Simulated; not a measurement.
Consider the redistribution: `[CH3][Ga]([CH3])[SiH3]` + `[F][SnH2][CH2]Cl` → `[CH3][Ga]([F])[SiH3]` + `[CH3][SnH2][CH2]Cl`.

Calculated with an electronic-structure code (gas phase, PBE0-D4/def2-TZVP geometries, no zero-point term in ΔE). CCSD(T)/CBS is the MP2 limit (def2-TZVPP, def2-QZVPP) plus CCSD(T) − MP2 in def2-TZVPP, frozen cores. DFT in def2-TZVPP. Elements past krypton have def2 core potentials. For Ga, Sn outer-core shells are correlated without core-valence functions, which leaves a few kJ/mol of doubt a bond. Scalar relativity is left out up to krypton. One conformer a species, not always the lowest.

`[CH3][Ga]([CH3])[SiH3]`:

Cartesian coordinates in Å:
```
C 1.771 0.236 -1.041
Ga 0.036 -0.100 -0.161
C -1.039 -1.689 -0.632
Si -0.728 1.412 1.576
H 1.810 1.256 -1.433
H 2.580 0.150 -0.310
H 1.967 -0.463 -1.856
H -0.814 -2.490 0.080
H -2.111 -1.491 -0.565
H -0.802 -2.058 -1.631
H -0.243 2.809 1.383
H -0.216 0.960 2.905
H -2.214 1.468 1.686
```

`[F][SnH2][CH2]Cl`:

Cartesian coordinates in Å:
```
F -1.207 1.749 -1.125
Sn -0.968 0.012 -0.317
C 1.074 0.015 0.339
Cl 1.404 -1.559 1.110
H -2.068 -0.040 0.979
H -1.249 -1.110 -1.563
H 1.255 0.797 1.073
H 1.760 0.136 -0.496
```

`[CH3][Ga]([F])[SiH3]`:

Cartesian coordinates in Å:
```
C 1.449 -1.392 -0.054
Ga -0.265 -0.512 0.295
F -1.419 -1.562 1.136
Si -1.147 1.681 -0.170
H 1.582 -2.234 0.626
H 2.285 -0.698 0.055
H 1.463 -1.771 -1.079
H -2.614 1.746 0.052
H -0.482 2.677 0.717
H -0.852 2.064 -1.578
```

`[CH3][SnH2][CH2]Cl`:

Z-matrix (Å, degrees):
```
C
Sn 1 2.134
H 1 1.090 2 109.0
H 1 1.090 2 110.4 3 -120.0
H 1 1.090 2 110.0 3 119.6
C 2 2.162 1 107.9 3 -52.1
H 2 1.715 1 111.6 3 -170.8
H 2 1.709 1 111.6 3 66.2
Cl 6 1.785 2 110.1 1 52.9
H 6 1.089 2 111.3 1 -66.1
H 6 1.089 2 111.6 1 172.1
```

```tsv
level	ΔE (kJ/mol)	difference from CCSD(T)/CBS
r2SCAN-D4	-43.4	1.1
ωB97M-V	-44.6	-0.1
B2PLYP	-46.8	-2.3
PBE	-41.9	2.6
r2SCAN	-43.4	1.1
PBE0	-43.6	0.9
SCS-MP2/def2-TZVPP	-50.4	-5.9
CCSD(T)/def2-TZVPP	-49.9	-5.4
HF/def2-QZVPP	-45.6	-1.1
SCS-MP2/def2-QZVPP	-47.3	-2.8
CCSD(T)/CBS	-44.5	0
```

Largest T1 diagnostic among the species: 0.014.

In def2-TZVPP, CCSD(T) changes the Hartree–Fock value by −3.1 kJ/mol (the triples alone add −0.3 kJ/mol) and MP2 changes it by −5.5 kJ/mol.

CCSD(T)/CBS has its own doubt, a few kJ/mol and more with outer-core shells, so smaller differences from it don't rank the levels.

Wall times of runs on species here (8 to 13 atoms): PBE0-D4/def2-TZVPP single point (4 runs), 1.2 to 4.6 s each; r2SCAN-D4/def2-TZVPP single point (4 runs), 1.8 to 6.5 s each; wB97M-V/def2-TZVPP single point (4 runs), 3.8 to 18 s each; MP2/def2-QZVPP single point (4 runs), 7 to 38 s each; PBE0-D4/def2-TZVP vibrational analysis (3 runs), 51 s to 3.9 min each; CCSD(T)/def2-TZVPP single point (4 runs), 25 s to 5.3 min each. They ran on 4 threads of Arm Neoverse V1 or Intel Xeon 6975P-C (where recorded). Some hosts were shared, so the times are rough. The program was a development build.
